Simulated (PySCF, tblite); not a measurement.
Species: C5H9F3NOP.
Cartesian coordinates in Å at the GFN2-xTB level; atoms count from 1:
```
atom  x, y, z in Å
C1     1.3858    2.6835    0.2068
N2     0.5543    1.6002    0.7091
P3    -0.1936    0.5591   -0.3981
C4    -1.4320   -0.0874    0.8608
C5    -2.3774   -1.0573    0.2156
F6    -3.3688   -1.4436    1.0356
F7    -1.7641   -2.1862   -0.1848
F8    -2.9652   -0.5494   -0.8776
C9     0.9757   -0.9534   -0.2362
C10    1.1775   -1.7711   -1.4615
O11    1.5200   -1.1170    0.8242
H12    1.4828    3.4393    0.9874
H13    2.3885    2.3635   -0.0920
H14    0.8916    3.1312   -0.6540
H15    1.0270    1.0865    1.4548
H16   -0.9247   -0.5736    1.6984
H17   -2.0049    0.7674    1.2267
H18    1.4647   -1.1107   -2.2790
H19    1.9302   -2.5411   -1.3069
H20    0.2276   -2.2293   -1.7324
```

Theory: PBE0/pcSseg-1 in PySCF (dipole) on a GFN2-xTB geometry, gas phase.

Take the most abundant isotopes and a rigid rotor. The values belong to one conformer with, in the numbering `[CH3:1][NH:2][P:3]([CH2:4][C:5]([F:6])([F:7])[F:8])[C:9]([CH3:10])=[O:11]`, C1–N2–P3–C4 -162°, N2–P3–C4–C5 178°, N2–P3–C9–C10 -148°.

Question: Give the principal moments of inertia and the rotational constants in MHz.

Answer: Ia = 373.66, Ib = 773.27, Ic = 945.65 u·Å²; 505379 MHz·u·Å²/I gives A = 1353, B = 653.6, C = 534.4 MHz.

Question: Classify the top.

Answer: An asymmetric top; Ray's κ = -0.709.

Question: Is it planar, by Δ = Ic − Ia − Ib?

Answer: Not planar: Δ = Ic − Ia − Ib = -201.28 u·Å². For a rigid frame Δ = −2 Σ m c², so Σ m c² = 100.64 u·Å² lies off the ab plane: 11.21 from hydrogen and 89.43 from heavier atoms. The atom farthest from that plane is 1.75 Å away.

Question: Predict some low-J microwave lines.

Answer: The dipole components are |μa| = 2.29 D, |μb| = 0.03 D, |μc| = 0.66 D. The squared components, which scale the intensities, stand as 1.00 : 0.00 : 0.08 (a : b : c). Some lines, for components of 0.1 D or more:

```
type  branch         J(Ka,Kc)    MHz  lower level (cm⁻¹)
   c       Q  3(1,3) ← 3(0,3)    461               0.235
   c       Q  1(1,1) ← 1(0,1)    699               0.040
   a       Q  3(1,2) ← 3(1,3)    714               0.251
   a       Q  4(1,3) ← 4(1,4)   1184               0.401
   a       R  3(0,3) ← 2(0,2)   3509               0.118
   a       R  3(2,1) ← 2(2,0)   3619               0.221
   a       R  4(1,4) ← 3(1,3)   4489               0.251
   c       R  2(2,0) ← 1(1,0)   4606               0.067
   c       R  2(2,1) ← 1(1,1)   4711               0.063
   a       R  4(2,3) ← 3(2,2)   4741               0.339
   a       R  4(3,2) ← 3(3,1)   4777               0.466
   a       R  4(2,2) ← 3(2,1)   4870               0.341
   c       Q  5(4,2) ← 5(3,2)   5252               0.825
   a       R  5(1,5) ← 4(1,4)   5591               0.401
   a       R  5(3,3) ← 4(3,2)   5978               0.625
   a       R  5(3,2) ← 4(3,1)   5999               0.625
   c       R  3(2,2) ← 2(1,2)   6018               0.138
   c       R  3(3,0) ← 2(2,0)   7352               0.221
   c       R  3(3,1) ← 2(2,1)   7365               0.220
   c       R  5(1,4) ← 4(0,4)   7677               0.390
   c       R  4(3,2) ← 3(2,2)   8578               0.339
   c       R  5(3,2) ← 4(2,2)   9645               0.504
   c       R  5(3,3) ← 4(2,3)   9815               0.497
   c       R  4(4,0) ← 3(3,0)  10063               0.466
   c       R  4(4,1) ← 3(3,1)  10064               0.466
   c       R  5(4,1) ← 4(3,1)  11252               0.625
   c       R  5(5,0) ← 4(4,0)  12769               0.801
   c       R  5(5,1) ← 4(4,1)  12769               0.801
```

Question: Estimate the classical rotational partition function at 10 K, 200 K and 500 K.

Answer: Point group C1, symmetry number σ = 1; q = (√π/σ)·√((kT/h)³/(ABC)), k/h = 20836.6 MHz/K: 7760 at 10 K, 694000 at 200 K, 2740000 at 500 K.

Its GFN2-xTB frequencies are all real (lowest 15 cm⁻¹). Constants of a rigid frame at the computed geometry: no zero-point averaging, no centrifugal distortion. A rigid rotor knows nothing of inversion at nitrogen or internal rotation, which can split or shift real lines. Quadrupole hyperfine structure (14N) is left out.

Time and hardware: one of the runs behind this, the PBE0/pcSseg-1 NMR shielding run (20 atoms in its input), took 2.6 min of wall time on one thread (processor not recorded).
